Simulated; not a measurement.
Total energies of `CBOC=O`.

```tsv
atom	x (Å)	y (Å)	z (Å)
C1	-0.139	-1.493	0.803
B2	-0.377	-0.076	0.219
O3	0.526	0.412	-0.706
C4	0.523	1.699	-1.127
O5	0.126	2.628	-0.502
H6	-0.051	-1.420	1.894
H7	0.748	-1.994	0.413
H8	-1.015	-2.127	0.631
H9	-1.320	0.604	0.500
H10	0.979	1.765	-2.126
```

Total charge 0; spin multiplicity 1. Geometry: relaxed with PBE0-D4/def2-TZVP. It is one conformer, not always the lowest. Basis def2-TZVPP.

RPA on PBE orbitals: Hartree–Fock energy of these orbitals -253.15952 Eh, correlation -1.42436 Eh (frozen core).

```
functional  energy without D4 (Eh)  D4 term (kJ/mol)
    r2SCAN              -254.52959              -3.7
      PBE0              -254.37451             -12.0
```

Problem. Give the same for LDA (SPW92), PBE, revPBE, BLYP, B97M-V, B3LYP, r2SCANh, r2SCAN0, HSE06 (plane-wave form), BHLYP, CAM-B3LYP, LC-ωPBE, ωB97X-V, ωB97M-V, B2PLYP, PBE-QIDH. (Estimate.)

Solution. The program gave:
```json
{"functional": "LDA (SPW92)", "energy without D4 (Eh)": "-252.57309", "D4 term (kJ/mol)": "–"}
{"functional": "PBE", "energy without D4 (Eh)": "-254.36180", "D4 term (kJ/mol)": "-14.4"}
{"functional": "revPBE", "energy without D4 (Eh)": "-254.58960", "D4 term (kJ/mol)": "-50.7"}
{"functional": "BLYP", "energy without D4 (Eh)": "-254.59935", "D4 term (kJ/mol)": "-32.4"}
{"functional": "B97M-V", "energy without D4 (Eh)": "-254.63654", "D4 term (kJ/mol)": "–"}
{"functional": "B3LYP", "energy without D4 (Eh)": "-254.68035", "D4 term (kJ/mol)": "-22.9"}
{"functional": "r2SCANh", "energy without D4 (Eh)": "-254.51559", "D4 term (kJ/mol)": "-3.8"}
{"functional": "r2SCAN0", "energy without D4 (Eh)": "-254.49579", "D4 term (kJ/mol)": "-4.2"}
{"functional": "HSE06 (plane-wave form)", "energy without D4 (Eh)": "-254.36138", "D4 term (kJ/mol)": "-11.0"}
{"functional": "BHLYP", "energy without D4 (Eh)": "-254.53523", "D4 term (kJ/mol)": "-15.8"}
{"functional": "CAM-B3LYP", "energy without D4 (Eh)": "-254.56277", "D4 term (kJ/mol)": "-11.9"}
{"functional": "LC-ωPBE", "energy without D4 (Eh)": "-254.50441", "D4 term (kJ/mol)": "–"}
{"functional": "ωB97X-V", "energy without D4 (Eh)": "-254.58896", "D4 term (kJ/mol)": "–"}
{"functional": "ωB97M-V", "energy without D4 (Eh)": "-254.57487", "D4 term (kJ/mol)": "–"}
{"functional": "B2PLYP", "energy without D4 (Eh)": "-254.47683", "D4 term (kJ/mol)": "–"}
{"functional": "PBE-QIDH", "energy without D4 (Eh)": "-254.33678", "D4 term (kJ/mol)": "–"}
```

B3LYP takes the VWN-RPA correlation (the form of Gaussian; ORCA's B3LYP/G). HSE06 is the plane-wave form, built on full-range PBE exchange. The double hybrids freeze the cores in their second-order part.

LC-ωPBE has ω = 0.4 bohr⁻¹.

Wall-clock times of runs on this molecule (10 atoms): PBE0-D4/def2-TZVPP single point, 2.3 s; LC-wPBE/def2-TZVPP single point, 2.3 s; wB97X-V/def2-TZVPP single point, 6 s; wB97M-V/def2-TZVPP single point, 8.5 s; PBE0-D4/def2-TZVP relaxation, 38 s; PBE0-D4/def2-TZVP vibrational analysis, 1.9 min. They ran on 2 threads of Intel Xeon Platinum 8488C. The hosts were shared, so the times are rough. The program was a development build.
